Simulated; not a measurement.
Polarisabilities and homonuclear dispersion coefficients (atomic units). All-electron calculation, scalar-relativistic Kohn-Sham, PBE, spin-polarised, spherical densities, finite nucleus; open shells are filled with parallel spins first (spin-orbit coupling, left out, can overturn this in heavy ions); Fermi nuclear charge, rms radius of each element as measured or else 0.836 A^(1/3) + 0.57 fm. Program: a radial shooting solver on a logarithmic mesh with Libxc functionals. Response by self-consistent Sternheimer equations with the Hartree and adiabatic LDA kernel, the relativistic mass of each level held fixed and spin-orbit coupling left out. For heavy and open-shell atoms this level of theory can miss by tens of per cent. "Uncoupled" leaves out the induced potential. Quadrupole and octupole values are given only where no p, d or f shell is open.

species  configuration  alpha1 (bohr^3)  alpha1, uncoupled  alpha2 (bohr^5)  alpha3 (bohr^7)     C6     C8  recommended alpha1
Rn+           [Hg] 6p5            22.65              37.56                -                -  231.8      -                   -
La        [Xe] 5d1 6s2            192.9              376.6                -                -   3458      -          215 +/- 20
P3+           [Ne] 3s2            6.432              10.82            13.56            46.32  15.98  216.9                   -
Sc        [Ar] 3d1 4s2            118.8              229.4                -                -   1468      -           97 +/- 10
Zr+       [Kr] 4d2 5s1            55.05              83.42                -                -  461.9      -                   -
P         [Ne] 3s2 3p3            27.79              41.47                -                -  205.3      -            25 +/- 1
Th        [Rn] 6d2 7s2            146.9              174.6                -                -   2651      -          217 +/- 54
Pu        [Rn] 5f6 7s2            152.5              314.8                -                -      -      -          132 +/- 20
Tc        [Kr] 4d5 5s2            80.84              154.6                -                -  916.4      -           79 +/- 10

Recommended values: Schwerdtfeger and Nagle, table of static dipole polarisabilities (2023 update), measured or computed.

Run times: 9 timed runs behind this took 0.32 to 4.5 s of wall time each (median 1.1 s), on one thread (processor not recorded).
